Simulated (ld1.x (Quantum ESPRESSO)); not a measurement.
## Transferability test, ultrasoft potential for selenium (Se)

```
Element                 : Se
Generator               : ld1.x (Quantum ESPRESSO) 7.5
Type                    : ultrasoft
Functional              : LDA (PZ)
Relativity              : fully relativistic
Frozen core             : [Ar]
Valence charge          : 16
Reference configuration : 3d10 4s1.5 4p4.5
Partial waves           : 4s (bound): rcut 1.35, rcutus 1.60 bohr; 4s channel at 2.65 Ry: rcut 1.35, rcutus 1.60 bohr; 4p (bound): rcut 1.35, rcutus 1.45 bohr; 4p channel at 1.8 Ry: rcut 1.35, rcutus 1.45 bohr; 3d (bound): rcut 0.50, rcutus 0.60 bohr; 3d channel at -1.45 Ry: rcut 0.50, rcutus 0.60 bohr
Local potential         : all-electron potential smoothed inside 1.50 bohr (lloc = -1)
Core correction         : none
Augmentation charge     : built from norm-conserving waves at rcut, not smoothed further
```

Open shells are filled in proportion to 2j + 1 (rel_dist='average').

Energies are relative to the spin-unpolarised reference configuration 3d10 4s1.5 4p4.5; without spin polarisation the order of configurations can differ from experiment. The frozen-core shift is the all-electron ΔE with the core orbitals held at their reference shape minus the fully relaxed ΔE.

```json
{"valence configuration": "3d10 4s2 4p4", "charge": "0", "ΔE all-electron (eV)": "-5.437", "error AE − PS (meV)": "+0.3", "frozen-core shift (meV)": "+0.1"}
{"valence configuration": "3d10 4s2 4p3", "charge": "+1", "ΔE all-electron (eV)": "5.576", "error AE − PS (meV)": "+0.4", "frozen-core shift (meV)": "0.0"}
{"valence configuration": "3d10 4s2 4p2", "charge": "+2", "ΔE all-electron (eV)": "26.139", "error AE − PS (meV)": "+3.5", "frozen-core shift (meV)": "+0.6"}
{"valence configuration": "3d10 4s0 4p6", "charge": "0", "ΔE all-electron (eV)": "16.641", "error AE − PS (meV)": "+2.1", "frozen-core shift (meV)": "+0.6"}
{"valence configuration": "3d10 4s1 4p4", "charge": "+1", "ΔE all-electron (eV)": "17.153", "error AE − PS (meV)": "+1.6", "frozen-core shift (meV)": "+0.3"}
{"valence configuration": "3d10 4s2 4p1", "charge": "+3", "ΔE all-electron (eV)": "57.301", "error AE − PS (meV)": "+14", "frozen-core shift (meV)": "+3.7"}
{"valence configuration": "3d10 4s2 4p4.3", "charge": "-0.3", "ΔE all-electron (eV)": "-7.075", "error AE − PS (meV)": "+0.4", "frozen-core shift (meV)": "0.0"}
```

Levels in the configuration 3d10 4s2 4p1:

| level | all-electron (eV) | pseudo (eV) |
| --- | --- | --- |
| 3d j=3/2 | -90.278 | -90.026 |
| 3d j=5/2 | -89.375 | -89.126 |
| 4s j=1/2 | -49.676 | -49.654 |
| 4p j=1/2 | -37.157 | -37.140 |
| 4p j=3/2 | -36.549 | -36.533 |

The run behind this took 2.7 s of wall time on one thread (processor not recorded).
